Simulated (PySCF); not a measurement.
Intended: scandium atom (Sc), doublet, PySCF with M06/def2-SV(P).

Here is a job for PySCF.
```python
from pyscf import gto, scf, dft

mol = gto.M(
    atom='''
Sc    0.00000000    0.00000000    0.00000000
''',
    basis='def2-sv(p)',
    spin=1,
    verbose=4,
    charge=1,
)

mf = dft.UKS(mol)
mf.xc = 'm06'
mf.kernel()
```

What the program printed (banner, timings and long lists left out):

```
Traceback (most recent call last):
  File "input.py", line 3, in <module>
  File "site-packages/pyscf/gto/mole.py", line 119, in M
  File "site-packages/pyscf/gto/mole.py", line 2604, in build
  File "site-packages/pyscf/gto/mole.py", line 2392, in nelec
RuntimeError: Electron number 20 and spin 1 are not consistent
Note mol.spin = 2S = Nalpha - Nbeta, not 2S+1
```

### Question
Find the mistake and give the fix.

### Answer
The charge was typed as 1. The program stops before any SCF cycle: `RuntimeError: Electron number 20 and spin 1 are not consistent`. Mend: charge=0.
```diff
     spin=1,
-    charge=1,
 )
```
The mended run converges to -760.47258 Eh.
